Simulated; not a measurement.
Calculated with an electronic-structure code (gas phase, PBE0-D4/def2-TZVP geometries, no zero-point term in ΔE). CBS: MP2 limit from def2 TZ/QZ plus the TZ coupled-cluster correction, frozen cores. This one scheme is used for every species. Functionals use def2-TZVPP. Elements past krypton have def2 core potentials. For Sn outer-core shells are correlated without core-valence functions, which leaves a few kJ/mol of doubt a bond. Each species was taken in one conformer, which may not be the lowest. Close contacts that the SMILES don't draw, and that count in the energies: Cl···Al 2.53 Å in `[AlH2][SiH2][SiH2]Cl`.

Reaction (cleavage of the Si–Si bond): `[AlH2][SiH2][SiH2]Cl` + `[OH][SnH3]` → `Cl[SiH2][O][SnH3]` + `[AlH2][SiH3]`

```csv
level,ΔE (eV)
PBE0-D4,-0.80
SCS-MP2/def2-TZVPP,-1.18
```

(1) What does CCSD(T)/CBS give? (Estimate.)

Largest T1 diagnostic among the species: 0.014.

Answers

(1) Computed: -1.04 eV. The listed levels differ from it by 0.24, -0.14 eV.

The D4 term adds +0.05 eV with B3LYP and +0.02 eV with PBE0; it sums over pairs of atoms, weighted by their polarisabilities, and B3LYP, whose exchange is more repulsive, gets the larger term. From PBE to PBE0 (25 % exact exchange), in def2-TZVPP and without D4, ΔE moves by −0.11 eV.

B3LYP here is the variant with VWN-RPA as its local correlation; programs differ in this.

CCSD(T)/CBS has its own doubt, a few kJ/mol and more with outer-core shells, so smaller differences from it don't rank the levels.

Wall-clock times of runs on species here (6 to 10 atoms): PBE0-D4/def2-TZVPP single point (4 runs), 0.8 to 5.5 s each; PBE0-D4/def2-TZVP relaxation (4 runs), 5.5 to 94 s each; PBE0-D4/def2-TZVP vibrational analysis (3 runs), 21 s to 3.6 min each; CCSD(T)/def2-TZVPP single point (4 runs), 9 s to 6.7 min each. They ran on 2 to 4 threads of various Arm Neoverse processors (where recorded). Some hosts were shared, so the times are rough. The program was a development build.
